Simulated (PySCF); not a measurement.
Trends in electronic spectra. Computed with PySCF, TDDFT CAM-B3LYP/def2-SVPD, vertical, gas phase, core orbitals frozen in the response. Geometries: GFN2-xTB; one conformer of each isolated species. Triplets are in the Tamm–Dancoff approximation. 'Strongest' means the level of largest summed f among the lowest 8 singlets; it needn't be the same kind of state in each.

Question: Rank by computed lowest singlet excitation energy, lowest first.
A. `C1(C#C)[C@H](C=C(C=1)C)F`
B. `F[Si]1(O[SiH3])CC=CC1`
C. `NC(=O)C#CC(F)(F)F`
D. `C(/F)(C#C)=C/C=C\C=C`

Answer: A (3.99 eV), D (4.32 eV), C (4.92 eV), B (6.88 eV).

| SMILES | S1 (eV) | first f ≥ 0.01 (nm) | T1 (eV) | HOMO (eV) | f (S1) | strongest (eV) | S1 mainly |
| --- | --- | --- | --- | --- | --- | --- | --- |
| C#CC1=CC(C)=C[C@@H]1F | 3.99 | 311 | 2.30 | -7.62 | 0.161 | 3.99 | H→L (96%) |
| C#C/C(F)=C/C=C\C=C | 4.32 | 287 | 2.22 | -7.38 | 1.127 | 4.32 | H→L (98%) |
| NC(=O)C#CC(F)(F)F | 4.92 | 201 | 4.48 | -10.04 | 0.000 | 7.67 | H→L (94%) |
| F[Si]1(O[SiH3])CC=CC1 | 6.88 | 171 | 4.49 | -8.55 | 0.004 | 7.43 | H→L+2 (64%) |

H and L stand for HOMO and LUMO.

- `C#CC1=CC(C)=C[C@@H]1F`: Löwdin shares by element: HOMO carbon 66% or more (atoms not listed hold the other 34%); LUMO carbon 61% or more (atoms not listed hold the other 39%).
- `C#C/C(F)=C/C=C\C=C`: Löwdin shares by element: HOMO carbon 56% or more (atoms not listed hold the other 44%); LUMO carbon 53% or more (atoms not listed hold the other 47%).
- `NC(=O)C#CC(F)(F)F`: Löwdin shares by element: HOMO oxygen 67%, carbon 26% or more; LUMO carbon 60% or more, oxygen 16% (atoms not listed hold the other 24%).
- `F[Si]1(O[SiH3])CC=CC1`: Löwdin shares by element: HOMO carbon 84% (atoms not listed hold the other 16%); LUMO silicon 49%, oxygen 9%, hydrogen 8% or more (atoms not listed hold the other 34%).

Timing: 4 timed runs behind this (TDDFT CAM-B3LYP/def2-SVPD; inputs of 11 to 17 atoms) took 74 s to 2.6 min of wall time each, on one thread of Arm Neoverse V1 or Intel Xeon at 2.5 GHz (where recorded). Some hosts were shared with other jobs, which can slow a run.
